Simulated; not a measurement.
CH₂AsNO (`C1=N[AsH]O1`). Charge 0, multiplicity 1. The structure was optimised at the PBE0-D4/def2-TZVP level.

```xyz
6

C    -0.768    0.388   -0.101
N     0.009    0.284   -1.113
As    1.408    0.022    0.124
O    -0.195    0.196    1.102
H    -1.834    0.620   -0.120
H     1.378   -1.510    0.109
```

Q: What is the dipole moment at ωB97M-V/def2-TZVPP? (Estimate.)

A: the program gave: 1.31 D, with components (0.93, -0.47, 0.80) D in this frame, pointing from negative to positive charge.

Q: And with PBE, r2SCAN, B3LYP? (Best estimate.)

A: The calculation gave: PBE 1.27 D, r2SCAN 1.25 D, B3LYP 1.29 D.

Q: Give the Mulliken charges with ωB97M-V, PBE, r2SCAN in def2-TZVPP. (Estimate.)

A: The calculation gave: 
| atom | ωB97M-V | PBE | r2SCAN |
| --- | --- | --- | --- |
| C1 | 0.18 | 0.12 | 0.27 |
| N2 | -0.39 | -0.33 | -0.43 |
| As3 | 0.46 | 0.44 | 0.48 |
| O4 | -0.40 | -0.33 | -0.40 |
| H5 | 0.12 | 0.10 | 0.09 |
| H6 | 0.03 | -0.01 | -0.02 |

B3LYP here is the variant with VWN-RPA as its local correlation; programs differ in this.

Wall times of runs on this molecule (6 atoms): PBE0-D4/def2-TZVPP single point, 2.2 s; B97M-V/def2-TZVPP single point, 7 s; wB97M-V/def2-TZVPP single point, 8.5 s; PBE0-D4/def2-TZVP relaxation, 25 s; PBE0-D4/def2-TZVP vibrational analysis, 69 s. They ran on 2 threads of Arm Neoverse V2. The hosts were shared, and the program was a development build.
